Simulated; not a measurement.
A set of 12 reactions (ligand exchange), with CCSD(T)/CBS values in kJ/mol:

```tsv
reaction	ΔE
`BC(F)BC` + `OCO[SiH3]` → `BOCO[SiH3]` + `CBCF`	-130.0
`N=C(N)BO` + HCl → `N=C(N)BCl` + H₂O	43.3
`C[N](C)[Y]([OH])[O][SiH3]` + `N[SiH2]F` → `F[SiH2]N[SiH3]` + `C[N](C)[Y]([OH])[OH]`	62.3
`O[Si](O)(O)O[SiH2]F` + `OC[SeH]` → `F[SiH2]OC[SeH]` + `O[Si](O)(O)O`	16.9
`[CH3][MgH]` + `O[SiH3]` → `[MgH][O][SiH3]` + CH₄	-184.0
`C[O][AlH][SiH2]S` + H₂Se → `C[O][AlH][SeH]` + `[SiH3]S`	-118.5
`[SiH3]OBS` + `CCO` → `CCOBS` + `O[SiH3]`	-9.8
`C#C[SiH2]N` + `O[SiH3]` → `N[SiH2]O[SiH3]` + `C#C`	-85.2
`[NH2][Sn]([Cl])([Cl])[Cl]` + `O[Si](O)(O)O` → `O[Si](O)(O)[O][Sn]([Cl])([Cl])[Cl]` + NH₃	-36.8
`C[CH]([SiH3])[AlH][NH2]` + `[SiH3]N[SiH3]` → `[NH2][AlH][N]([SiH3])[SiH3]` + `CC[SiH3]`	-103.6
`F[SiH](Cl)[GeH3]` + NH₃ → `N[SiH](Cl)[GeH3]` + H–F	71.6
`C[SiH](O)Cl` + `O[Si](O)(F)F` → `O[SiH](Cl)O[Si](O)(F)F` + CH₄	-133.0
```

Computed with an electronic-structure code on PBE0-D4/def2-TZVP structures; ΔE is electronic, products minus reactants. CCSD(T)/CBS adds triple-zeta CCSD(T) − MP2 to the extrapolated MP2 energy (def2 sets, frozen cores). This one scheme is used for every species. Functionals use def2-TZVPP. B3LYP here is the variant with VWN-RPA as its local correlation; programs differ in this. Elements past krypton have def2 core potentials. For Ge, Mg, Se, Sn, Y outer-core shells are correlated without core-valence functions, which leaves a few kJ/mol of doubt a bond. Scalar relativity is left out up to krypton. One conformer a species, not always the lowest.

Problem. Give the mean, mean absolute and largest difference (level minus CCSD(T)/CBS, kJ/mol) for: PBE-D4, PBE0-D4, B3LYP-D4, B2PLYP, r2SCAN, HF/def2-TZVPP, MP2/def2-TZVPP, SCS-MP2/def2-TZVPP, CCSD/def2-TZVPP, HF/def2-QZVPP, MP2/def2-QZVPP, SCS-MP2/def2-QZVPP, HF/CBS(def2), CCSD/CBS(def2). (An estimate is asked.)

Solution. Computed: 
```json
{"level": "PBE-D4", "mean": "6.0", "mean absolute": "7.6", "largest": "17.4"}
{"level": "PBE0-D4", "mean": "4.2", "mean absolute": "5.1", "largest": "10.8"}
{"level": "B3LYP-D4", "mean": "1.0", "mean absolute": "2.6", "largest": "6.1"}
{"level": "B2PLYP", "mean": "1.6", "mean absolute": "2.9", "largest": "7.8"}
{"level": "r2SCAN", "mean": "2.7", "mean absolute": "2.8", "largest": "7.3"}
{"level": "HF/def2-TZVPP", "mean": "-0.3", "mean absolute": "10.6", "largest": "-15.4"}
{"level": "MP2/def2-TZVPP", "mean": "-1.2", "mean absolute": "2.4", "largest": "-8.0"}
{"level": "SCS-MP2/def2-TZVPP", "mean": "-0.8", "mean absolute": "3.1", "largest": "-6.9"}
{"level": "CCSD/def2-TZVPP", "mean": "1.0", "mean absolute": "2.3", "largest": "7.2"}
{"level": "HF/def2-QZVPP", "mean": "-0.8", "mean absolute": "11.6", "largest": "17.2"}
{"level": "MP2/def2-QZVPP", "mean": "-1.9", "mean absolute": "2.5", "largest": "-9.2"}
{"level": "SCS-MP2/def2-QZVPP", "mean": "-1.5", "mean absolute": "3.0", "largest": "-8.0"}
{"level": "HF/CBS(def2)", "mean": "-0.9", "mean absolute": "11.7", "largest": "17.4"}
{"level": "CCSD/CBS(def2)", "mean": "0.1", "mean absolute": "1.5", "largest": "-2.8"}
```

The largest T1 diagnostic in the set is 0.014, for `N=C(N)BO` (customary mark 0.02).

CCSD(T)/CBS is a level of theory with its own doubt, and the functionals carry their triple-zeta basis error, so these figures describe this set and don't rank the functionals.

Wall times of runs on species here (2 to 17 atoms): PBE0-D4/def2-TZVPP single point (43 runs), 0.15 to 20 s each on 2 to 5 threads, plus one NVIDIA H100 GPU for 4 of the runs; PBE-D4/def2-TZVPP single point (43 runs), 0.2 to 14 s each on 2 to 5 threads, plus one NVIDIA H100 GPU for 4 of the runs; CCSD(T)/def2-QZVPP single point (12 runs), 0.75 to 40 s each on 2 to 4 threads, plus one NVIDIA H100 GPU for 4 of the runs; MP2/def2-QZVPP single point (31 runs), 4.3 to 56 s each on 2 to 5 threads, plus one NVIDIA H100 GPU for 6 of the runs; CCSD(T)/def2-TZVPP single point (43 runs), 0.25 s to 19 min each on 2 to 5 threads, plus one NVIDIA H100 GPU for 10 of the runs; PBE0-D4/def2-TZVP vibrational analysis (34 runs), 0.8 s to 8.9 min each on 2 to 5 threads, plus one NVIDIA H100 GPU for 4 of the runs. They ran on various AMD EPYC, Arm Neoverse and Intel Xeon processors (where recorded). Some hosts and some GPUs were shared, so the times are rough. The program was a development build.
